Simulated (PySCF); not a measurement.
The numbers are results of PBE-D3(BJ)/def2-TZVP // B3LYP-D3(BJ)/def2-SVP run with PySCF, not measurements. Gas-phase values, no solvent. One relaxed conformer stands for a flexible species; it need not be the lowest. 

Reference species (SMILES): `c1ccc(-c2ccccc2)cc1` (C–C–C–C torsion 37°) (neutral, multiplicity 1).

The HOMO–LUMO gap is 3.87 eV and the HOMO comes out as -5.69 eV.

Changed species: `c1ncccc1-c1cnccc1` (C–C–C–C torsion 37°) (2 ring CH replaced by N; the reference has parent ring).

Problem. What does the change do to the HOMO–LUMO gap and HOMO?

Solution. the HOMO–LUMO gap falls by 0.37 eV, to 3.50 eV; the HOMO falls by 0.16 eV, to -5.85 eV.
